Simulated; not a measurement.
Fr XII, 76 electrons, occupied as [Xe] 4f14 5d8.

Method: non-relativistic Kohn-Sham, TPSS, spin-polarised, spherical densities, point nucleus; open shells are filled with parallel spins first (spin-orbit coupling, left out, can overturn this in heavy ions); meta-GGA in the generalised Kohn-Sham scheme; relativity is left out, which matters for an element this heavy; computed with a radial shooting solver on a logarithmic mesh with Libxc functionals.

Energy parts (hartree):
total: -22446.7422
kinetic: 22442.2465
electron-nucleus: -52852.2787
Hartree: 8355.3602
exchange-correlation: -392.0703

Orbitals (lengths in bohr, moments of r in powers of bohr):
1s down: occ. 1; eigenvalue (hartree) -3293.373; <r^2> 0.0004037; <1/r> 86.46; <r^4> 4.105e-07
1s up: occ. 1; eigenvalue (hartree) -3293.373; <r^2> 0.0004037; <1/r> 86.46; <r^4> 4.105e-07
2s up: occ. 1; eigenvalue (hartree) -568.4107; <r^2> 0.006229; <1/r> 20.45; <r^4> 0.00006491
2s down: occ. 1; eigenvalue (hartree) -568.3964; <r^2> 0.006229; <1/r> 20.45; <r^4> 0.00006491
2p up: occ. 3; eigenvalue (hartree) -548.7818; <r^2> 0.004583; <1/r> 20.48; <r^4> 0.00004041
2p down: occ. 3; eigenvalue (hartree) -548.7712; <r^2> 0.004583; <1/r> 20.48; <r^4> 0.00004041
3s up: occ. 1; eigenvalue (hartree) -144.2301; <r^2> 0.03789; <1/r> 8.007; <r^4> 0.002129
3s down: occ. 1; eigenvalue (hartree) -144.2255; <r^2> 0.03788; <1/r> 8.007; <r^4> 0.002128
3p up: occ. 3; eigenvalue (hartree) -134.7837; <r^2> 0.03469; <1/r> 7.965; <r^4> 0.001860
3p down: occ. 3; eigenvalue (hartree) -134.7785; <r^2> 0.03469; <1/r> 7.965; <r^4> 0.001860
3d up: occ. 5; eigenvalue (hartree) -117.2121; <r^2> 0.02642; <1/r> 7.907; <r^4> 0.001206
3d down: occ. 5; eigenvalue (hartree) -117.2020; <r^2> 0.02642; <1/r> 7.907; <r^4> 0.001206
4s up: occ. 1; eigenvalue (hartree) -39.04489; <r^2> 0.1741; <1/r> 3.581; <r^4> 0.04313
4s down: occ. 1; eigenvalue (hartree) -39.03778; <r^2> 0.1741; <1/r> 3.580; <r^4> 0.04311
4p up: occ. 3; eigenvalue (hartree) -34.77993; <r^2> 0.1761; <1/r> 3.499; <r^4> 0.04513
4p down: occ. 3; eigenvalue (hartree) -34.77125; <r^2> 0.1761; <1/r> 3.498; <r^4> 0.04509
4d up: occ. 5; eigenvalue (hartree) -26.88722; <r^2> 0.1782; <1/r> 3.337; <r^4> 0.04900
4d down: occ. 5; eigenvalue (hartree) -26.87472; <r^2> 0.1781; <1/r> 3.337; <r^4> 0.04892
4f up: occ. 7; eigenvalue (hartree) -16.07740; <r^2> 0.1773; <1/r> 3.071; <r^4> 0.05703
4f down: occ. 7; eigenvalue (hartree) -16.06199; <r^2> 0.1770; <1/r> 3.072; <r^4> 0.05671
5s up: occ. 1; eigenvalue (hartree) -12.37618; <r^2> 0.7596; <1/r> 1.625; <r^4> 0.8004
5s down: occ. 1; eigenvalue (hartree) -12.29754; <r^2> 0.7586; <1/r> 1.628; <r^4> 0.7993
5p up: occ. 3; eigenvalue (hartree) -10.78998; <r^2> 0.8333; <1/r> 1.541; <r^4> 0.9762
5p down: occ. 3; eigenvalue (hartree) -10.70944; <r^2> 0.8329; <1/r> 1.542; <r^4> 0.9770
5d up: occ. 5; eigenvalue (hartree) -8.04099; <r^2> 1.039; <1/r> 1.360; <r^4> 1.569
5d down: occ. 3; eigenvalue (hartree) -7.96062; <r^2> 1.042; <1/r> 1.359; <r^4> 1.583

The highest occupied level is 5d down at -216.62 eV. The spin density at the nucleus is -1.867 e/bohr^3 (1s -0.008, 2s -0.605, 3s -0.415, 4s 0.784, 5s -1.624).

Cost: the run behind this took 0.2 s of wall time on one thread (processor not recorded).
